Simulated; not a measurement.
Species: Cl V. Configuration: [Ne] 3s2 3p0.5 4f0.5 (fractional occupations, a model configuration).

Method: Dirac Kohn-Sham, revPBE, spin-unpolarised, spherical densities, point nucleus; open shells fill j = l - 1/2 first; computed with a radial shooting solver on a logarithmic mesh with Libxc functionals.

Energy parts (eV):
total: -12407.474
kinetic: 12476.529
electron-nucleus: -28724.489
Hartree: 4554.660
exchange-correlation: -714.174

Orbitals (lengths in bohr, moments of r in powers of bohr; <r^-3> diverges for s and p1/2; r(max) is where P^2 peaks):
| orbital | occ. | eigenvalue (eV) | r(max) | <r^-3> | <r> | <r^4> |
|---|---|---|---|---|---|---|
| 1s1/2 | 2 | -2824.529 | 0.05944 | - | 0.09093 | 0.0003196 |
| 2s1/2 | 2 | -322.3410 | 0.3610 | - | 0.4418 | 0.09623 |
| 2p1/2 | 2 | -262.6272 | 0.2995 | - | 0.4023 | 0.08579 |
| 2p3/2 | 4 | -260.9090 | 0.3013 | 102.5 | 0.4046 | 0.08747 |
| 3s1/2 | 2 | -77.3478 | 1.196 | - | 1.335 | 6.309 |
| 3p1/2 | 0.5 | -63.0420 | 1.253 | - | 1.418 | 8.544 |
| 3p3/2 | 0 | -62.8265 | 1.257 | 12.91 | 1.423 | 8.644 |
| 4f5/2 | 0.5 | -17.7525 | 3.177 | 0.05363 | 3.581 | 316.3 |
| 4f7/2 | 0 | -17.7517 | 3.178 | 0.05361 | 3.581 | 316.4 |

The highest occupied level is 4f5/2 at -17.753 eV. The configuration is held as typed, so some empty levels lie below it. The density falls to 0.001 e/bohr^3 at r = 3.59 bohr. Summed over all electrons, <r^2> = 14.14 bohr^2, which gives a Langevin (diamagnetic) susceptibility term of -11.2 x 10^-6 cm^3/mol.

Run on one thread of a shared host, so times are rough (Arm Neoverse N1): 0.11 s of CPU time, 0.11 s wall, 14 iterations on 2476 mesh points.
